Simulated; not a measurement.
Question: All-electron atom: No28+ in [Xe] 4f14 5d6. Method: scalar-relativistic Kohn-Sham, SCAN, spin-polarised, spherical densities, finite nucleus; open shells are filled with parallel spins first (spin-orbit coupling, left out, can overturn this in heavy ions); meta-GGA in the generalised Kohn-Sham scheme; Fermi nuclear charge, rms radius 5.9 fm (estimated from 0.836 A^(1/3) + 0.57 fm); computed with a radial shooting solver on a logarithmic mesh with Libxc functionals. Some entries of the table are withheld. Estimate them.

| orbital | occ. | eigenvalue (Ry) | <1/r> (bohr^-1) |
|---|---|---|---|
| 1s up | 1 | -11089.08 | 149.8 |
| 1s down | 1 | -11089.08 | 149.8 |
| 2s up | 1 | -2210.065 | 35.42 |
| 2s down | 1 | -2209.988 | 35.42 |
| 2p up | 3 | -1770.688 | 27.63 |
| 2p down | 3 | -1770.606 | 27.63 |
| 3s up | 1 | -619.2597 | 12.91 |
| 3s down | 1 | -619.2196 | 12.91 |
| 3p up | 3 | -499.6659 | 10.76 |
| 3p down | 3 | -499.6152 | 10.76 |
| 3d up | 5 | -412.0276 | 9.836 |
| 3d down | 5 | -411.9449 | 9.836 |
| 4s up | 1 | -207.8947 | 5.676 |
| 4s down | 1 | -207.7597 | 5.673 |
| 4p up | 3 | -168.6691 | 4.852 |
| 4p down | 3 | -168.5546 | 4.851 |
| 4d up | 5 | -134.9747 | 4.378 |
| 4d down | 5 | -134.8349 | 4.379 |
| 4f up | 7 | -101.6782 | 4.046 |
| 4f down | 7 | -101.5305 | 4.049 |
| 5s up | 1 | (1) | 2.727 |
| 5s down | 1 | (2) | 2.738 |
| 5p up | 3 | -74.65506 | 2.377 |
| 5p down | 3 | -73.97816 | 2.383 |
| 5d up | 5 | (3) | 2.126 |
| 5d down | 1 | (4) | 2.127 |

Answer: 
(1) 5s up eigenvalue (Ry): -88.24741
(2) 5s down eigenvalue (Ry): -87.62504
(3) 5d up eigenvalue (Ry): -61.66559
(4) 5d down eigenvalue (Ry): -60.99560

Cost: the run behind this took 0.28 s of wall time on one thread (processor not recorded).
